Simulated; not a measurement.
Consider the formal exchange of groups at a C–S bond: `FC(F)(F)SC(F)(F)F` + `FCCl` → `FC(Cl)C(F)(F)F` + `FC(F)(F)S`.

Calculated with an electronic-structure code (gas phase, PBE0-D4/def2-TZVP geometries, no zero-point term in ΔE). CCSD(T)/CBS adds triple-zeta CCSD(T) − MP2 to the extrapolated MP2 energy (def2 sets, frozen cores). This one scheme is used for every species. Functionals use def2-TZVPP. B3LYP here is the variant with VWN-RPA as its local correlation; programs differ in this. One conformer a species, not always the lowest.

CCSD(T)/CBS gives -0.38 eV.

Q: Another level gave -0.38 eV. Which?
A. CCSD/def2-TZVPP
B. B3LYP-D4/def2-TZVPP
C. BHLYP-D4/def2-TZVPP
D. PBE/def2-TZVPP

A: C. BHLYP-D4 -0.38, B3LYP-D4 -0.30, CCSD/def2-TZVPP -0.44, PBE -0.25 eV.

Largest T1 diagnostic among the species: 0.013.

From r2SCAN to r2SCAN0 (25 % exact exchange), in def2-TZVPP and without D4, ΔE moves by −0.05 eV. At CCSD(T), def2-SVP lies −0.17 eV from the extrapolated value and def2-TZVPP −0.03 eV. Leaving LDA and LC-ωPBE aside and taking each functional with its dispersion term where it has one, the values, not all of them listed here, spread over 0.17 eV, from PBE-QIDH to revPBE-D4. LDA lies −0.09 eV from PBE without D4.

CCSD(T)/CBS has its own doubt, a few kJ/mol and more with outer-core shells, so smaller differences from it don't rank the levels.

Wall-clock times of runs on species here: PBE0-D4/def2-TZVP vibrational analysis (4 runs), 9.5 s to 3 min each. They ran on 2 to 4 threads of various AMD EPYC, Arm Neoverse and Intel Xeon processors (where recorded), plus one NVIDIA H100 GPU for one of the runs. Some shared hosts and GPUs; development build.
